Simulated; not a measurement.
Reactions of C2H9FSi2 (`C[SiH2]C[SiH2]F`).

Computed with an electronic-structure code on PBE0-D4/def2-TZVP structures; ΔE is electronic, products minus reactants. CCSD(T)/CBS adds triple-zeta CCSD(T) − MP2 to the extrapolated MP2 energy (def2 sets, frozen cores). This one scheme is used for every species. Functionals use def2-TZVPP. For As, Ge, Ti outer-core shells are correlated without core-valence functions, which leaves a few kJ/mol of doubt a bond. Scalar relativity is left out up to krypton. One conformer a species, not always the lowest.

```json
{"reaction": "`C[SiH2]C[SiH2]F` + `[SH][Ti]([Cl])([Cl])[Cl]` → `C[SiH2][S][Ti]([Cl])([Cl])[Cl]` + `C[SiH2]F`", "CCSD(T)/CBS(def2) (kJ/mol)": "?"}
{"reaction": "`C[SiH2]C[SiH2]F` + H–F → `F[SiH2]F` + `C[SiH2]C`", "CCSD(T)/CBS(def2) (kJ/mol)": "?"}
{"reaction": "`C[SiH2]C[SiH2]F` + `[AlH2][SH]` → `C[SiH2]C[S][AlH2]` + `F[SiH3]`", "CCSD(T)/CBS(def2) (kJ/mol)": "107"}
{"reaction": "`C[SiH2]C[SiH2]F` + arsine → `C[SiH2]C[AsH2]` + `F[SiH3]`", "CCSD(T)/CBS(def2) (kJ/mol)": "?"}
{"reaction": "`C[SiH2]C[SiH2]F` + H₂ → `F[SiH2]C[SiH3]` + CH₄", "CCSD(T)/CBS(def2) (kJ/mol)": "-22"}
{"reaction": "`C[SiH2]C[SiH2]F` + `NB(F)S` → `C[SiH2]B(F)S` + `NC[SiH2]F`", "CCSD(T)/CBS(def2) (kJ/mol)": "232"}
{"reaction": "`C[SiH2]C[SiH2]F` + `[NH2][GeH3]` → `C[SiH2][NH][GeH3]` + `C[SiH2]F`", "CCSD(T)/CBS(def2) (kJ/mol)": "-55"}
{"reaction": "`C[SiH2]C[SiH2]F` + `CN[SiH3]` → `CN([SiH3])[SiH2]F` + `C[SiH2]C`", "CCSD(T)/CBS(def2) (kJ/mol)": "-68"}
{"reaction": "`C[SiH2]C[SiH2]F` → `C[SiH2]C` + `F[SiH]`", "CCSD(T)/CBS(def2) (kJ/mol)": "217"}
{"reaction": "`C[SiH2]C[SiH2]F` → `CC[SiH](F)[SiH3]`", "CCSD(T)/CBS(def2) (kJ/mol)": "66"}
```

(1) Fill in the missing values. (Estimate.)

Largest T1 diagnostic: 0.026, for `[SH][Ti]([Cl])([Cl])[Cl]`, so its coupled-cluster energy is less sure.

Answers

(1) The program gave: `C[SiH2]C[SiH2]F` + `[SH][Ti]([Cl])([Cl])[Cl]` → `C[SiH2][S][Ti]([Cl])([Cl])[Cl]` + `C[SiH2]F`: -79.9 kJ/mol; `C[SiH2]C[SiH2]F` + H–F → `F[SiH2]F` + `C[SiH2]C`: -135.7 kJ/mol; `C[SiH2]C[SiH2]F` + arsine → `C[SiH2]C[AsH2]` + `F[SiH3]`: +44.8 kJ/mol.

Wall times of runs on species here (2 to 14 atoms): PBE0-D4/def2-TZVPP single point (24 runs), 0.05 to 8.6 s each on 2 to 4 threads, plus one NVIDIA H100 GPU for one of the runs; PBE0-D4/def2-TZVP vibrational analysis (18 runs), 0.15 s to 4.4 min each on 2 to 4 threads, plus one NVIDIA H100 GPU for one of the runs. They ran on various AMD EPYC, Arm Neoverse and Intel Xeon processors (where recorded). Some hosts and some GPUs were shared, and the program was a development build.
